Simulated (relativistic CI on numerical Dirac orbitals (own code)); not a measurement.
Electric-dipole lines of Md73+

These numbers are calculated, not measured: Dirac-Coulomb-Breit CI, orbitals from a KLI potential per configuration, QED by a radiative potential, unscaled Slater integrals (own radial code, finite nucleus).

CI space (outside the closed core [Ne]): 3s2 3p6 3d10, 3s2 3p6 3d9 4s, 3s2 3p6 3d9 4p, 3s2 3p6 3d9 4d, 3s2 3p5 3d10 4s, 3s2 3p6 3d9 4f, 3s2 3p6 3d8 4s2, 3s2 3p5 3d10 4p, 3s2 3p6 3d8 4s 4p, 3s2 3p5 3d10 4d, 3s2 3p6 3d9 5s, 3s2 3p6 3d8 4s 4d, 3s2 3p6 3d8 4p2, 3s2 3p5 3d10 4f, 3s2 3p5 3d9 4s2, 3s 3p6 3d10 4s, 3s2 3p6 3d9 5p, 3s2 3p6 3d8 4p 4d, 3s2 3p6 3d9 5d, 3s2 3p5 3d9 4s 4p, 3s2 3p6 3d9 5f, 3s2 3p6 3d9 5g, 3s 3p6 3d10 4p, 3s2 3p6 3d8 4d2, 3s2 3p5 3d9 4s 4d, 3s2 3p5 3d9 4p2, 3s2 3p4 3d10 4s2, 3s 3p6 3d9 4s2, 3s 3p6 3d10 4d, 3s2 3p6 3d9 6s, 3s2 3p5 3d10 5s, 3s2 3p5 3d9 4p 4d, 3s2 3p6 3d9 6p, 3s2 3p5 3d10 5p, 3s2 3p6 3d9 6d, 3s2 3p4 3d10 4s 4p. Levels of other configurations are missing.

| λ vac (Å) | Lower | Upper | A (s⁻¹) | gf | Branching (%) |
| --- | --- | --- | --- | --- | --- |
| 1.8631 | 3s2 3p6 3d10 1S_0 [1] | 3s2 3p6 3d9 5f 1P°_1 [156] | 5.27e+14 | 8.23e-01 | 88.6 |
| 1.9419 | 3s2 3p6 3d10 1S_0 [1] | 3s2 3p6 3d9 5f 1P°_1 [125] | 6.35e+14 | 1.08e+00 | 88.9 |
| 2.3673 | 3s2 3p6 3d10 1S_0 [1] | 3s2 3p5 3d10 4d 1P°_1 [69] | 5.29e+14 | 1.33e+00 | 98.6 |
| 2.5201 | 3s2 3p6 3d10 1S_0 [1] | 3s2 3p6 3d9 4f 1P°_1 [60] | 1.58e+15 | 4.52e+00 | 99.9 |
| 2.6576 | 3s2 3p6 3d10 1S_0 [1] | 3s2 3p6 3d9 4f 1P°_1 [51] | 1.21e+15 | 3.86e+00 | 100.0 |
| 2.9650 | 3s2 3p6 3d9 4s 3D_3 [2] | 3s2 3p5 3d9 4s2 3F°_4 [278] | 8.79e+13 | 1.04e+00 | 96.2 |
| 5.5432 | 3s2 3p6 3d9 4p 3F°_4 [10] | 3s2 3p6 3d9 5d 3G_5 [103] | 3.96e+13 | 2.01e+00 | 90.2 |
| 5.8799 | 3s2 3p6 3d9 4d 3G_3 [32] | 3s2 3p6 3d9 5f 3H°_4 [152] | 7.39e+13 | 3.45e+00 | 92.5 |
| 5.8833 | 3s2 3p6 3d9 4d 3G_4 [17] | 3s2 3p6 3d9 5f 3H°_5 [112] | 7.40e+13 | 4.22e+00 | 92.5 |
| 5.8905 | 3s2 3p6 3d9 4d 3F_3 [19] | 3s2 3p6 3d9 5f 3G°_4 [115] | 5.49e+13 | 2.57e+00 | 68.8 |
| 6.1387 | 3s2 3p6 3d9 4d 3G_5 [26] | 3s2 3p6 3d9 5f 3H°_6 [119] | 7.99e+13 | 5.87e+00 | 99.4 |
| 6.1397 | 3s2 3p6 3d9 4d 3G_4 [48] | 3s2 3p6 3d9 5f 3H°_5 [160] | 7.98e+13 | 4.96e+00 | 99.4 |
| 6.1519 | 3s2 3p6 3d9 4d 3F_4 [30] | 3s2 3p6 3d9 5f 3G°_5 [123] | 6.79e+13 | 4.24e+00 | 84.8 |
| 6.7375 | 3s2 3p6 3d9 4f 3H°_4 [52] | 3s2 3p6 3d9 5g 3I_5 [165] | 1.37e+14 | 1.03e+01 | 96.7 |
| 6.7430 | 3s2 3p6 3d9 4f 3H°_5 [38] | 3s2 3p6 3d9 5g 3I_6 [129] | 1.37e+14 | 1.22e+01 | 96.5 |
| 6.7459 | 3s2 3p6 3d9 4f 3D°_2 [39] | 3s2 3p6 3d9 5g 3F_3 [131] | 8.22e+13 | 3.93e+00 | 57.4 |
| 6.7479 | 3s2 3p6 3d9 4f 3F°_2 [53] | 3s2 3p6 3d9 5g 3G_3 [167] | 1.08e+14 | 5.18e+00 | 78.6 |
| 6.7596 | 3s2 3p6 3d9 4f 3F°_3 [40] | 3s2 3p6 3d9 5g 3G_4 [133] | 9.70e+13 | 5.98e+00 | 68.1 |
| 6.7640 | 3s2 3p6 3d9 4f 3G°_4 [41] | 3s2 3p6 3d9 5g 3H_5 [132] | 1.16e+14 | 8.77e+00 | 82.0 |
| 6.7707 | 3s2 3p6 3d9 4f 3G°_3 [56] | 3s2 3p6 3d9 5g 3H_4 [168] | 1.22e+14 | 7.53e+00 | 86.0 |
| 6.8283 | 3s2 3p6 3d9 4f 3P°_2 [58] | 3s2 3p6 3d9 5g 3D_3 [169] | 1.21e+14 | 5.93e+00 | 91.0 |
| 6.8287 | 3s2 3p6 3d9 4f 3H°_6 [42] | 3s2 3p6 3d9 5g 3I_7 [134] | 1.39e+14 | 1.46e+01 | 99.7 |
| 6.8323 | 3s2 3p6 3d9 4f 1D°_2 [43] | 3s2 3p6 3d9 5g 1F_3 [135] | 1.04e+14 | 5.08e+00 | 73.3 |
| 6.8394 | 3s2 3p6 3d9 4f 3H°_5 [59] | 3s2 3p6 3d9 5g 3I_6 [170] | 1.39e+14 | 1.27e+01 | 99.7 |
| 6.8524 | 3s2 3p6 3d9 4f 3F°_4 [44] | 3s2 3p6 3d9 5g 3G_5 [139] | 1.15e+14 | 8.91e+00 | 82.3 |
| 6.8531 | 3s2 3p6 3d9 4f 3F°_3 [61] | 3s2 3p6 3d9 5g 3F_4 [171] | 1.22e+14 | 7.75e+00 | 89.4 |
| 6.8569 | 3s2 3p6 3d9 4f 3G°_4 [62] | 3s2 3p6 3d9 5g 3H_5 [172] | 1.29e+14 | 1.00e+01 | 92.6 |
| 6.8616 | 3s2 3p6 3d9 4f 3G°_5 [45] | 3s2 3p6 3d9 5g 3H_6 [138] | 1.25e+14 | 1.15e+01 | 89.9 |
| 6.8660 | 3s2 3p6 3d9 4f 1F°_3 [46] | 3s2 3p6 3d9 5g 3F_4 [137] | 1.07e+14 | 6.81e+00 | 76.4 |
| 7.1996 | 3s2 3p6 3d9 4p 3F°_4 [10] | 3s2 3p6 3d9 5s 3D_3 [82] | 3.27e+13 | 1.78e+00 | 49.5 |
| 13.957 | 3s2 3p6 3d9 4p 3F°_3 [5] | 3s2 3p5 3d10 4p 3D_2 [25] | 7.04e+12 | 1.03e+00 | 80.9 |
| 13.983 | 3s2 3p6 3d9 4s 3D_3 [2] | 3s2 3p5 3d10 4s 3P°_2 [14] | 6.74e+12 | 9.88e-01 | 88.1 |
| 15.650 | 3s2 3p6 3d9 4p 3P°_2 [4] | 3s2 3p6 3d9 4d 3F_3 [19] | 4.46e+12 | 1.15e+00 | 43.5 |
| 15.676 | 3s2 3p6 3d9 4p 3F°_3 [5] | 3s2 3p6 3d9 4d 3F_3 [19] | 5.72e+12 | 1.48e+00 | 55.8 |
| 15.753 | 3s2 3p6 3d9 4p 3P°_2 [4] | 3s2 3p6 3d9 4d 3D_2 [18] | 7.32e+12 | 1.36e+00 | 82.9 |
| 15.788 | 3s2 3p6 3d9 4p 3F°_2 [8] | 3s2 3p6 3d9 4d 3G_3 [32] | 9.96e+12 | 2.61e+00 | 99.4 |
| 15.806 | 3s2 3p6 3d9 4p 3F°_3 [5] | 3s2 3p6 3d9 4d 3G_4 [17] | 9.89e+12 | 3.33e+00 | 99.4 |
| 17.056 | 3s2 3p6 3d9 4s 3D_3 [2] | 3s2 3p6 3d9 4p 3D°_3 [13] | 4.71e+12 | 1.44e+00 | 56.3 |
| 17.132 | 3s2 3p6 3d9 4s 1D_2 [3] | 3s2 3p6 3d9 4p 3D°_3 [13] | 3.65e+12 | 1.13e+00 | 43.7 |
| 17.234 | 3s2 3p6 3d9 4s 1D_2 [3] | 3s2 3p6 3d9 4p 1P°_1 [12] | 7.11e+12 | 9.50e-01 | 9.2 |
| 17.240 | 3s2 3p6 3d9 4s 3D_2 [7] | 3s2 3p6 3d9 4p 3F°_3 [21] | 8.18e+12 | 2.55e+00 | 100.0 |
| 17.250 | 3s2 3p6 3d9 4s 3D_3 [2] | 3s2 3p6 3d9 4p 3F°_4 [10] | 8.13e+12 | 3.26e+00 | 100.0 |
| 17.259 | 3s2 3p5 3d10 4s 3P°_2 [14] | 3s2 3p5 3d10 4p 3D_3 [54] | 8.20e+12 | 2.56e+00 | 55.7 |
| 17.275 | 3s2 3p6 3d9 4s 1D_2 [3] | 3s2 3p6 3d9 4p 1D°_2 [11] | 6.18e+12 | 1.38e+00 | 82.1 |
| 35.986 | 3s2 3p6 3d9 4p 3F°_4 [10] | 3s2 3p6 3d9 4d 3G_5 [26] | 1.12e+12 | 2.38e+00 | 99.5 |

Terms are leading LS components. Brackets give the number of a level in order of energy, since labels repeat. The list gives strong lines, with weight on those to low levels, without lines whose two gauges differ by over a factor of 2.5, among the lowest 400 of 2323 levels, so that lines to higher ones, which can be the strongest, are missing. Levels whose partners in the same complex of configurations lie outside the list can be far off, and so can their lines. Rates are taken at the computed energies, electric ones in the length gauge.

At this charge energies of transitions that change n are usually good to better than 1 %, and those within a shell (Δn = 0) to a few per cent.

LS names give the leading component of a level, which can be under half, so a name can repeat, a term be missing and a line seem to break the LS rules.

Cost: the calculation behind this took 5 s on one thread (processor not recorded).
